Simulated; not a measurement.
Harmonic frequencies (cm⁻¹) at PBE0-D4/def2-TZVP from the program: 38, 90, 140, 240, 319, 368, 479, 520, 608, 761, 775, 830, 936, 953, 1086, 1118, 1247, 1299, 1389, 1406, 1491, 1499, 1882, 1884, 2535, 2971, 3026, 3035, 3102, 3109.

Each molecule was computed in one conformer, which needn't be the lowest.

Task: Which molecule is it?
A. `CC[BH][AlH2]`
B. `[BH2][Al]([CH3])[CH3]`
C. `CSC(=N)BO`
D. `C[B](C)[AlH2]`

Result: A.

Wall-clock times of runs on species here: PBE0-D4/def2-TZVP vibrational analysis (4 runs), 2.9 to 3.8 min each. They ran on 2 to 4 threads of various Arm Neoverse and Intel Xeon processors. Shared hosts; development build.
